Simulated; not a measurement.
All-electron atom: No6+ in [Rn] 5f10 (the NIST ground configuration). Calculated with a radial shooting solver on a logarithmic mesh with Libxc functionals: non-relativistic Kohn-Sham, LB94 model potential, spin-polarised, spherical densities, point nucleus; open shells are filled with parallel spins first (spin-orbit coupling, left out, can overturn this in heavy ions); relativity is left out, which matters for an element this heavy.

Radial electron density D(r) = 4 pi r^2 rho(r):

r (bohr),D(r) (e/bohr),spin D(r)
0.0006575,3.652,-0.00000126
0.0008839,6.304,-0.00000218
0.001179,10.56,-0.00000363
0.001572,17.34,-0.00000592
0.002097,27.72,-0.00000933
0.00282,43.25,-0.0000142
0.003761,63.57,-0.0000197
0.005016,87.80,-0.0000243
0.00669,111.8,-0.0000236
0.008995,129.2,-0.00000954
0.012,132.9,0.0000226
0.016,126.5,0.0000581
0.02134,126.8,0.0000286
0.02869,151.4,-0.000111
0.03827,185.6,0.000752
0.05104,190.8,0.0109
0.06808,170.6,0.0670
0.09153,179.9,0.285
0.1221,190.5,0.811
0.1628,148.3,1.52
0.2172,139.4,1.58
0.292,140.3,0.440
0.3894,75.66,0.206
0.5194,53.43,2.88
0.6927,51.89,5.51
0.9314,28.26,4.59
1.242,14.99,2.02
1.657,7.106,0.424
2.21,1.624,0.0148
2.971,0.1142,-0.00342
3.963,0.002024,-0.000134

D(r) has 5 maxima, at r = 0.0112, 0.0456, 0.114, 0.259, 0.605 bohr, and minima at 0.0186, 0.0743, 0.194, 0.495 bohr, inside which lie 1.89, 11.44, 31.50, 62.33 electrons.

Timing: the calculation behind this took 0.26 s of wall time on one thread (processor not recorded).
